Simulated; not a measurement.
Results of a calculation; reference values are marked as such.
All-electron atom: the americium ion Am8+ in [Hg] 5f3 6p4 (the NIST ground configuration).

Code: a radial shooting solver on a logarithmic mesh with Libxc functionals. Model: scalar-relativistic Kohn-Sham, LB94 model potential, spin-polarised, spherical densities, finite nucleus; open shells are filled with parallel spins first (spin-orbit coupling, left out, can overturn this in heavy ions); Fermi nuclear charge, rms radius 5.9048 fm.

Energy parts (eV):
kinetic: 985905.46
electron-nucleus: -2094584.22
Hartree: 296255.90
(The LB94 potential has no energy functional, so no total or exchange-correlation energy is given.)

Orbitals (lengths in bohr, moments of r in powers of bohr; <r^-3> diverges for s and p1/2; r(max) is where P^2 peaks; r(90%) holds 90 % of the orbital's charge):
| orbital | occ. | eigenvalue (eV) | r(max) | <r^2> | <r^-3> | r(90%) |
|---|---|---|---|---|---|---|
| 1s up | 1 | -125905.3 | 0.007655 | 0.0002383 | - | 0.0241 |
| 1s down | 1 | -125905.3 | 0.007655 | 0.0002383 | - | 0.0241 |
| 2s up | 1 | -23960.77 | 0.04590 | 0.003542 | - | 0.0853 |
| 2s down | 1 | -23960.71 | 0.04590 | 0.003542 | - | 0.0853 |
| 2p up | 3 | -19717.05 | 0.03958 | 0.003220 | 54820 | 0.0839 |
| 2p down | 3 | -19716.96 | 0.03958 | 0.003220 | 54820 | 0.0839 |
| 3s up | 1 | -6215.436 | 0.1302 | 0.02269 | - | 0.207 |
| 3s down | 1 | -6215.231 | 0.1302 | 0.02269 | - | 0.207 |
| 3p up | 3 | -5046.427 | 0.1338 | 0.02461 | 13460 | 0.218 |
| 3p down | 3 | -5046.192 | 0.1338 | 0.02461 | 13460 | 0.218 |
| 3d up | 5 | -4077.345 | 0.1095 | 0.02055 | 1452 | 0.205 |
| 3d down | 5 | -4077.180 | 0.1095 | 0.02055 | 1452 | 0.205 |
| 4s up | 1 | -1708.226 | 0.2897 | 0.1043 | - | 0.434 |
| 4s down | 1 | -1707.766 | 0.2897 | 0.1043 | - | 0.435 |
| 4p up | 3 | -1327.926 | 0.3112 | 0.1226 | 3578 | 0.474 |
| 4p down | 3 | -1327.604 | 0.3112 | 0.1226 | 3575 | 0.474 |
| 4d up | 5 | -960.2396 | 0.3140 | 0.1329 | 355.2 | 0.502 |
| 4d down | 5 | -959.9724 | 0.3141 | 0.1330 | 354.9 | 0.502 |
| 4f up | 7 | -576.8685 | 0.2705 | 0.1289 | 81.06 | 0.512 |
| 4f down | 7 | -576.5403 | 0.2706 | 0.1290 | 81.00 | 0.513 |
| 5s up | 1 | -481.1933 | 0.5940 | 0.4327 | - | 0.877 |
| 5s down | 1 | -481.0625 | 0.5937 | 0.4323 | - | 0.877 |
| 5p up | 3 | -359.7696 | 0.6618 | 0.5504 | 902.4 | 0.994 |
| 5p down | 3 | -359.4683 | 0.6616 | 0.5497 | 904.7 | 0.994 |
| 5d up | 5 | -236.2975 | 0.7417 | 0.7377 | 75.21 | 1.17 |
| 5d down | 5 | -235.8343 | 0.7415 | 0.7352 | 75.53 | 1.16 |
| 6s up | 1 | -165.2378 | 1.213 | 1.815 | - | 1.79 |
| 6s down | 1 | -163.8844 | 1.208 | 1.799 | - | 1.78 |
| 6p up | 3 | -130.3918 | 1.408 | 2.460 | 204.1 | 2.09 |
| 6p down | 1 | -128.6167 | 1.401 | 2.447 | 207.6 | 2.08 |
| 5f up | 3 | -120.7019 | 0.9001 | 1.302 | 10.50 | 1.60 |
| 5f down | 0 | -119.7939 | 0.8978 | 1.282 | 10.68 | 1.59 |

The highest occupied level is 5f up at -120.70 eV. Summed over all electrons, <r^2> = 33.38 bohr^2, which gives a Langevin (diamagnetic) susceptibility term of -26.4 x 10^-6 cm^3/mol. For comparison, the ionisation energy in NIST's Atomic Spectra Database is 125 eV (theoretical). In exact Kohn-Sham theory the highest level is minus the ionisation energy; the functional's error, spin-orbit coupling or QED terms that a run lacks, the filling of open shells and the uncertainty of a tabulated value can all part the two. The electron density at the nucleus is 8.767e+06 e/bohr^3 (large components only). Spin moment in Bohr magnetons: 5.

Cost: the calculation behind this took 0.4 s on one thread (processor not recorded).
